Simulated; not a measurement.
Species: Ni IV. Configuration: [Ar] 3d7.

All-electron calculation, Dirac Kohn-Sham, PBEsol, spin-unpolarised, spherical densities, finite nucleus; open shells fill j = l - 1/2 first; Fermi nuclear charge, rms radius 3.7757 fm. Program: a radial shooting solver on a logarithmic mesh with Libxc functionals.

Energy parts (hartree):
total: -1516.93037
kinetic: 1541.40421
electron-nucleus: -3609.96324
Hartree: 612.53334
exchange-correlation: -60.90469

Orbitals (lengths in bohr, moments of r in powers of bohr):
orbital  occ.  eigenvalue (hartree)  <1/r>       <r^4>
1s1/2       2             -302.9043  28.07  0.00003992
2s1/2       2             -37.51223  6.093    0.008748
2p1/2       2             -32.91947  6.047    0.006354
2p3/2       4             -32.27796  5.921    0.006682
3s1/2       2              -5.51900  1.934      0.6304
3p1/2       2              -4.11521  1.809      0.8156
3p3/2       4              -4.03247  1.780      0.8566
3d3/2       4              -1.73300  1.462       2.360
3d5/2       3              -1.72303  1.455       2.403

The highest occupied level is 3d5/2 at -46.886 eV. The density falls to 0.001 e/bohr^3 at r = 2.68 bohr.

Run on one thread of a shared host, so times are rough (Arm Neoverse V2): 0.07 s of CPU time, 0.07 s wall, 15 iterations on 2189 mesh points.
